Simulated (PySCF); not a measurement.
**29Si chemical shifts**

PySCF 2.14.0 with density-fitted response routines calculation with geometry from GFN2-xTB and σ from GIAO-PBE0/pcSseg-1; non-relativistic Hamiltonian, fast rotation and ring inversion assumed for equivalent nuclei, a single conformation, in vacuum.

Shieldings were converted by a linear fit to measured shifts: 29Si (scatter 8.9 ppm rms, 25.8 ppm with the 6 outliers that the fit left out vs TMS, solution or neat liquid). Occasional misses reach two or three times the rms, and more in compound classes unlike the fitted ones.

(1) Give the 29Si shifts of `N#C/C(CF)=N/[SiH3]`.

(2) Match the shifts -13.7, -52.3, -62.2, -76.7 ppm to `C[C@H]([C@@H](C)[SiH3])S(=O)(=O)Cl`, `F[SiH2]c1c[nH]cn1`, `Fc1nccn1[SiH3]`, `C=C/C([SiH3])=P/c1ccoc1`.

Answers

(1) 
```json
{"compound": "N#C/C(CF)=N/[SiH3]", "environment": "silicon bonded to N, 3 H", "δ (ppm)": "-56.3"}
```

(2) -13.7: F[SiH2]c1c[nH]cn1 (silicon bonded to C, F, 2 H); -52.3: Fc1nccn1[SiH3] (silicon bonded to N, 3 H); -62.2: C[C@H]([C@@H](C)[SiH3])S(=O)(=O)Cl (silicon bonded to C, 3 H); -76.7: C=C/C([SiH3])=P/c1ccoc1 (silicon bonded to C, 3 H).

Cost: 5 timed runs behind this (PBE0/pcSseg-1 NMR shielding; inputs of 12 to 20 atoms) needed 20 to 73 s of wall time each (median 29 s), on one thread of various Arm Neoverse and Intel Xeon processors (where recorded). Some hosts were shared, so the times are rough.
